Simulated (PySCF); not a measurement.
A survey of ¹⁷O NMR shifts

[PySCF 2.14.0 with density-fitted response routines: PBE0/pcSseg-1 with gauge-including orbitals; GFN2-xTB geometry; relativity neglected; a single conformation; no solvent model; rapidly exchanging positions averaged]

Shieldings were converted by a linear fit to measured shifts: ¹⁷O: δ = 266.70 − 0.911σ (rms 10.7 ppm, 155 shifts, 12.2 ppm with the 3 outliers that the fit left out vs liquid water, solution or neat liquid). A few per cent of atoms miss by over 2 rms, more outside the fitted compound classes.

Q: Give the ¹⁷O shifts of `CO[C@@H](C)[Si@@H](Cl)C1CC1`, `CO[C@H]1C=C(F)OC1=O`, `C=C(C)[Si@@H](Cl)[C@H](C)OC`, `C=C[C@@]1(Cl)CC[C@@H]2O[C@@H]2C1`, `COC(=O)[C@@]1(C#N)O[C@H]1F`.

A: 
| compound | environment | δ (ppm) |
| --- | --- | --- |
| CO[C@@H](C)[Si@@H](Cl)C1CC1 | ether oxygen | -18.8 |
| [CH3:1][O:2][C@H:3]1[CH:4]=[C:5]([F:6])[O:7][C:8]1=[O:9] | O9: ester carbonyl oxygen | 383.9 |
| [CH3:1][O:2][C@H:3]1[CH:4]=[C:5]([F:6])[O:7][C:8]1=[O:9] | O7: ester alkoxy oxygen | 209.6 |
| [CH3:1][O:2][C@H:3]1[CH:4]=[C:5]([F:6])[O:7][C:8]1=[O:9] | O2: ether oxygen | -4.6 |
| C=C(C)[Si@@H](Cl)[C@H](C)OC | ether oxygen | -18.1 |
| C=C[C@@]1(Cl)CC[C@@H]2O[C@@H]2C1 | ether oxygen | -9.0 |
| [CH3:1][O:2][C:3](=[O:4])[C@@:5]1([C:6]#[N:7])[O:8][C@H:9]1[F:10] | O4: ester carbonyl oxygen | 365.2 |
| [CH3:1][O:2][C:3](=[O:4])[C@@:5]1([C:6]#[N:7])[O:8][C@H:9]1[F:10] | O2: ester alkoxy oxygen | 136.9 |
| [CH3:1][O:2][C:3](=[O:4])[C@@:5]1([C:6]#[N:7])[O:8][C@H:9]1[F:10] | O8: ether oxygen | 65.2 |

Timing: 5 timed runs behind this (PBE0/pcSseg-1 NMR shielding; inputs of 14 to 22 atoms) took 22 to 55 s of wall time each (median 50 s), on one thread of Arm Neoverse V2 (where recorded). Some hosts were shared with other jobs.
